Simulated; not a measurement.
Task: Charge is removed step by step from the 6s1/2 level of Rn, starting from [Rn]. Level of theory: Dirac Kohn-Sham, PBE, spin-unpolarised, spherical densities, finite nucleus; Fermi nuclear charge, rms radius 5.6915 fm (a radial shooting solver on a logarithmic mesh with Libxc functionals). At the starting occupation the eigenvalue is -21.679 eV. Estimate the energy to remove one whole electron from this level, the eigenvalue at the end, and how far E(n) bends from a straight line.

Result: Delta-SCF 26.512 eV; final eigenvalue -31.520 eV; the deviation from the straight line is -1.231 eV at 0.5 electron removed, the largest on the grid computed. Slater's transition state (half an electron removed) gives 26.469 eV. Integrating minus the eigenvalue over the occupation (Janak's theorem) gives 26.512 eV. The mean slope of the eigenvalue, de/dn, is 9.84 eV per electron.

Timing: 5 timed runs behind this needed 0.16 to 0.17 s of wall time each (median 0.17 s), on one thread (processor not recorded).
